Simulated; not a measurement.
Consider the substitution at a C–O bond: `COCS` + `NBO` → `OBNCS` + CH₃OH.

Isolated molecules relaxed with PBE0-D4/def2-TZVP; ΔE leaves out vibrations. CCSD(T)/CBS is the MP2 limit (def2-TZVPP, def2-QZVPP) plus CCSD(T) − MP2 in def2-TZVPP, frozen cores. This one scheme is used for every species. Functionals use def2-TZVPP. B3LYP here is the variant with VWN-RPA as its local correlation; programs differ in this. One conformer a species, not always the lowest.

`COCS`:

```xyz
10

C    -1.203   -0.497    0.513
O    -0.181   -0.771   -0.414
C     0.566    0.340   -0.773
S     1.644    1.020    0.531
H    -1.911    0.240    0.113
H    -0.793   -0.119    1.456
H    -1.728   -1.434    0.697
H     1.181    0.050   -1.623
H    -0.072    1.185   -1.063
H     2.497   -0.016    0.563
```

`NBO`:

Z-matrix (Å, degrees):
```
N
B 1 1.397
H 1 1.003 2 122.7
H 1 1.006 2 122.6 3 -180.0
O 2 1.371 1 118.7 3 -180.0
H 2 1.202 1 119.9 3 -0.0
H 5 0.957 2 112.5 1 -180.0
```

`OBNCS`:

Cartesian coordinates in Å:
```
O -0.022 -1.080 -1.714
B -0.411 0.190 -1.425
N -0.175 0.811 -0.174
C 0.614 0.320 0.915
S 0.166 -1.347 1.520
H 0.264 -1.569 -0.931
H -0.984 0.819 -2.268
H -0.551 1.732 -0.027
H 1.669 0.201 0.645
H 0.568 1.016 1.751
H -1.139 -1.094 1.708
```

CH₃OH:

```xyz
6

C     0.243    0.259    0.025
O    -0.307   -1.025    0.210
H     1.226    0.257    0.497
H    -0.360    1.045    0.498
H     0.375    0.509   -1.035
H    -1.176   -1.046   -0.196
```

Is it downhill or uphill in electronic energy at CCSD(T)/CBS, and by how much? (Best estimate.)

Computed: Uphill: ΔE = +0.10 eV.

What do these levels give: PBE-D4, ωB97X-V, ωB97M-V, B2PLYP, PBE, r2SCAN, B3LYP, CCSD/def2-TZVPP, HF/def2-QZVPP, MP2/def2-QZVPP, HF/CBS(def2), MP2/CBS(def2)? (Estimate.)

The program gave: PBE-D4 0.11, ωB97X-V 0.13, ωB97M-V 0.13, B2PLYP 0.15, PBE 0.14, r2SCAN 0.16, B3LYP 0.17, CCSD/def2-TZVPP 0.12, HF/def2-QZVPP 0.20, MP2/def2-QZVPP 0.09, HF/CBS(def2) 0.20, MP2/CBS(def2) 0.08 eV.

Largest T1 diagnostic among the species: 0.012.

The D4 term adds −0.04 eV with B3LYP and −0.02 eV with PBE0; it sums over pairs of atoms, weighted by their polarisabilities, and B3LYP, whose exchange is more repulsive, gets the larger term. In def2-TZVPP, CCSD(T) changes the Hartree–Fock value by −0.09 eV (the triples alone add −0.01 eV) and MP2 changes it by −0.11 eV.

Wall times of runs on species here (6 to 11 atoms): PBE-D4/def2-TZVPP single point (4 runs), 1.4 to 2.9 s each on 2 to 4 threads; B97M-V/def2-TZVPP single point (2 runs), 3.8 to 4.3 s each on 2 threads; wB97M-V/def2-TZVPP single point (4 runs), 5 to 10 s each on 2 to 4 threads; CCSD(T)/def2-TZVPP single point (4 runs), 6.5 s to 1.8 min each on 2 to 4 threads, plus one NVIDIA H100 GPU for one of the runs; PBE0-D4/def2-TZVP relaxation (4 runs), 6 to 30 s each on 2 to 4 threads; PBE0-D4/def2-TZVP vibrational analysis (2 runs), 29 to 62 s each on 2 threads. They ran on AMD EPYC 7R13 or Arm Neoverse V2 (where recorded). Some hosts and some GPUs were shared, so the times are rough. The program was a development build.
